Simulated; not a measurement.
The numbers below are computed, except where a source is named.
Sb, configuration [Kr] 4d10 5s2 5p3.

Level of theory: scalar-relativistic Kohn-Sham, exchange-only LDA, spin-unpolarised, spherical densities, finite nucleus; Fermi nuclear charge, rms radius 4.6802 fm (a radial shooting solver on a logarithmic mesh with Libxc functionals).

Energy parts (hartree):
total: -6470.91261
kinetic: 6769.40511
electron-nucleus: -15663.53651
Hartree: 2582.84650
exchange: -159.62771

Orbitals (lengths in bohr, moments of r in powers of bohr):
orbital,occ.,eigenvalue (hartree),<r^2>,<r>
1s,2,-1112.256,0.001096,0.02845
2s,2,-169.2281,0.01776,0.1227
2p,6,-152.0133,0.01402,0.1072
3s,2,-33.10844,0.1254,0.3311
3p,6,-27.49560,0.1257,0.3292
3d,10,-18.90184,0.1108,0.3057
4s,2,-5.40216,0.7081,0.7910
4p,6,-3.68005,0.8312,0.8529
4d,10,-1.18151,1.265,1.034
5s,2,-0.43949,5.663,2.227
5p,3,-0.14635,10.34,2.968
6s,0,-0.00691,117.8,9.755

The highest occupied level is 5p at -3.982 eV. The density falls to 0.001 e/bohr^3 at r = 4.75 bohr. The electron density at the nucleus is 2.142e+05 e/bohr^3 (large components only). For comparison, the ionisation energy in NIST's Atomic Spectra Database is 8.608 eV (measured). In exact Kohn-Sham theory the highest level is minus the ionisation energy, but local and semilocal functionals leave it too shallow, through self-interaction and a potential that decays too fast; potentials with the right tail come closer. Summed over all electrons, <r^2> = 63.63 bohr^2, which gives a Langevin (diamagnetic) susceptibility term of -50.4 x 10^-6 cm^3/mol.

Beside tabulated values, note that spin-unpolarised runs miss the spin-polarisation part of the exchange energy of open shells.

Cost: the run behind this took 0.15 s (wall time) on one thread of Arm Neoverse N1. The host was shared with other jobs.
